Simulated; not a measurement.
## Energy profile

The step: CH₅GaO₂ ([CH3][Ga]([OH])[OH]) + H₂ → GaH₃O₂ ([OH][GaH][OH]) + CH₄; bonds formed: Ga1–H6, C2–H5; bonds broken: Ga1–C2, H5–H6 (atoms numbered as in the saddle structure below).

Ga1  (-0.424, -0.548, 0.103)
C2  (0.684, 1.264, -0.173)
O3  (-2.119, -0.187, -0.314)
O4  (-0.010, -1.514, 1.550)
H5  (0.751, -0.016, -0.953)
H6  (0.556, -1.039, -1.300)
H7  (1.467, 1.505, -0.902)
H8  (-0.134, 1.968, -0.337)
H9  (1.127, 1.391, 0.817)
H10  (-2.727, -0.849, 0.024)
H11  (0.828, -1.974, 1.484)
(Å)

Electronic energies by CCSD(T) at an estimated basis limit (MP2 extrapolated from triple and quadruple zeta, plus CCSD(T) − MP2 in triple zeta), on PBE0-D4/def2-TZVP structures; CH$_{7}$GaO$_{2}$, singlet; no counterpoise correction. Computed with an electronic-structure code (basis: def2-TZVPP and def2-QZVPP); correlated methods freeze the cores. Filled d shells of the heavier atoms are correlated. The def2 sets are not built for correlating such inner shells, so the correlated values are less sure here. Extrapolation: Hartree–Fock as exp(−7.88 √X), correlation as X^−2.97.

(1) Give the profile in eV, counted from the separated reactants. (An estimate is asked for; the value comes from the calculation.)

T1 diagnostic: at most 0.015.

## Answers

(1) The calculation gives:
| point | eV |
| --- | --- |
| separated: CH$_{5}$GaO$_{2}$ (linked as [CH3][Ga]([OH])[OH]; Ga1, C2, O3, O4, H7, H8, H9, H10, H11; singlet) + H$_{2}$ (H5, H6; singlet) | 0.000 |
| start structure | -0.044 |
| saddle | 2.089 |
| end structure | -0.350 |
| separated: GaH$_{3}$O$_{2}$ (linked as [OH][GaH][OH]; Ga1, O3, O4, H6, H10, H11; singlet) + CH$_{4}$ (C2, H5, H7, H8, H9; singlet) | -0.257 |

For scale, one of the runs: CCSD(T)/def2-TZVPP, 239 basis functions, launched by `dft run in.yaml --threads 8 --pin off --events-out ev --progress --plain --max-ram 19148MiB`. Hardware: 8 CPU threads of an Arm Neoverse N1, shared host. Wall time 2.4 min; peak host memory 4.8 GiB.
